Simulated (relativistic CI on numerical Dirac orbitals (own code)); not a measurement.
Th⁴⁹⁺: q coefficients and field-shift factors

Method of calculation: Dirac-Coulomb-Breit CI, separate exchange-only KLI orbitals for each configuration, derivatives by finite differences, unscaled Slater integrals, QED left out (own radial code, finite nucleus).

Configuration list (outside the closed core [Ar] 3d10): 4s2.4p6.4d5, 4s2.4p6.4d4.4f, 4s2.4p4.4d7, 4s.4p6.4d6, 4p6.4d7, 4s2.4p6.4d4.5s, 4s2.4p6.4d3.5s2, 4p6.4d5.5s2. Levels of other configurations are missing.

With x = (α/α₀)² − 1 an excitation energy changes as ω = ω₀ + qx; K = 2q/ω₀ is the relative enhancement. Terms are leading LS components, so labels can repeat. The field-shift factor is F = δν/δ⟨r²⟩ for the transition from the lowest level.

Lowest level 4s2.4p6.4d5 2D_5/2.

```csv
Level,ω₀ (cm⁻¹),q (cm⁻¹),K,F (GHz/fm²)
4s2.4p6.4d5 6S_5/2,354210,422100,2.38,28.1
4s2.4p6.4d5 4G_7/2,406044,417100,2.05,28
4s2.4p6.4d5 4D_3/2,410139,420300,2.05,26.8
4s2.4p6.4d5 2H_11/2,418861,414000,1.98,29.7
4s2.4p6.4d5 2G_9/2,439003,419100,1.91,28.9
4s2.4p6.4d5 2D_5/2,452396,423800,1.87,28
4s2.4p6.4d5 4P_1/2,467628,435800,1.86,27.1
4s2.4p6.4d5 2F_7/2,471081,420200,1.78,27.3
4s2.4p6.4d5 2D_3/2,543412,437200,1.61,30.4
4s2.4p6.4d5 6S_5/2,751679,837300,2.23,54.2
4s2.4p6.4d5 4D_7/2,793362,840400,2.12,54.5
4s2.4p6.4d5 4G_11/2,802285,836200,2.08,56.8
4s2.4p6.4d5 4G_9/2,807257,837600,2.08,55.2
4s2.4p6.4d5 4D_1/2,820702,844400,2.06,54.1
4s2.4p6.4d5 4P_3/2,826305,843800,2.04,55.1
4s2.4p6.4d5 2I_13/2,829898,834000,2.01,58
4s2.4p6.4d5 2F_5/2,833917,840800,2.02,54.4
4s2.4p6.4d5 2H_9/2,860002,840200,1.95,56.9
4s2.4p6.4d5 2G_7/2,870902,839500,1.93,54.7
4s2.4p6.4d5 4F_5/2,873383,842200,1.93,56.2
4s2.4p6.4d5 2D_3/2,876152,837800,1.91,51.8
4s2.4p6.4d5 4P_1/2,900229,842900,1.87,54.1
4s2.4p6.4d5 2G_7/2,905859,841600,1.86,56.5
```

At this charge energies of transitions that change n are usually good to better than 1 %, and those within a shell (Δn = 0) to a few per cent.
